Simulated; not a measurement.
U64+, configuration [Ar] 3d10 (the NIST ground configuration).

All-electron calculation, Dirac Kohn-Sham, PBE, spin-unpolarised, spherical densities, finite nucleus; Fermi nuclear charge, rms radius 5.8571 fm. Program: a radial shooting solver on a logarithmic mesh with Libxc functionals.

Energy parts (hartree):
total: -24416.8624
kinetic: 30461.5161
electron-nucleus: -58228.9582
Hartree: 3671.6011
exchange-correlation: -321.0214

Orbitals (lengths in bohr, moments of r in powers of bohr; r(90%) holds 90 % of the orbital's charge):
orbital,occ.,eigenvalue (hartree),r(90%),<1/r>,<r>
1s1/2,2,-4402.030,0.0253,122.4,0.01366
2s1/2,2,-942.0221,0.0892,31.05,0.05641
2p1/2,2,-915.4451,0.0772,31.03,0.04563
2p3/2,4,-773.8994,0.0906,22.86,0.05578
3s1/2,2,-340.0567,0.212,11.56,0.1442
3p1/2,2,-328.2464,0.204,11.47,0.1351
3p3/2,4,-293.9928,0.227,9.315,0.1519
3d3/2,4,-275.7754,0.202,9.188,0.1305
3d5/2,6,-268.6693,0.208,8.752,0.1355

The highest occupied level is 3d5/2 at -7310.9 eV. The electron density at the nucleus is 6.073e+06 e/bohr^3.

The calculation behind this took 0.08 s on one thread (processor not recorded).
